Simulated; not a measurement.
Cr III, configuration [Ar] 3d3.5 4p0.5 (fractional occupations, a model configuration). All-electron calculation, scalar-relativistic Kohn-Sham, SCAN, spin-unpolarised, spherical densities, finite nucleus; meta-GGA in the generalised Kohn-Sham scheme; Fermi nuclear charge, rms radius 3.6452 fm. Program: a radial shooting solver on a logarithmic mesh with Libxc functionals.

Unscreened Slater integrals over Kohn-Sham orbitals (hartree).

\begin{tabular}{lr}
integral & value \\ \hline
F0(4p,4p) & 0.28450 \\
F2(4p,4p) & 0.15279 \\
F0(4p,3d) & 0.36019 \\
F2(4p,3d) & 0.088012 \\
G1(4p,3d) & 0.038637 \\
G3(4p,3d) & 0.032380 \\
F0(4p,3p) & 0.36743 \\
F2(4p,3p) & 0.070710 \\
G0(4p,3p) & 0.017592 \\
G2(4p,3p) & 0.020433 \\
F0(4p,3s) & 0.36909 \\
G1(4p,3s) & 0.020836 \\
F0(3d,3d) & 0.78629 \\
F2(3d,3d) & 0.36375 \\
F4(3d,3d) & 0.22631 \\
F0(3d,3p) & 0.85912 \\
F2(3d,3p) & 0.40631 \\
G1(3d,3p) & 0.50522 \\
G3(3d,3p) & 0.30542 \\
F0(3d,3s) & 0.88083 \\
G2(3d,3s) & 0.38351 \\
F0(3p,3p) & 0.95309 \\
F2(3p,3p) & 0.47908 \\
F0(3p,3s) & 0.97957 \\
G1(3p,3s) & 0.65160 \\
F0(3s,3s) & 1.0087 \\
\end{tabular}

Derived for the open shells (J is the average intra-shell exchange parameter used in DFT+U). 3d: Racah B = F2/49 - 5 F4/441 = 0.004858 hartree, C = 35 F4/441 = 0.01796 hartree, C/B = 3.70, F4/F2 = 0.622, J = (F2 + F4)/14 = 0.04215 hartree. 4p: J = F2/5 = 0.03056 hartree.

Cost: the run behind this took 0.09 s of wall time on one thread (processor not recorded).
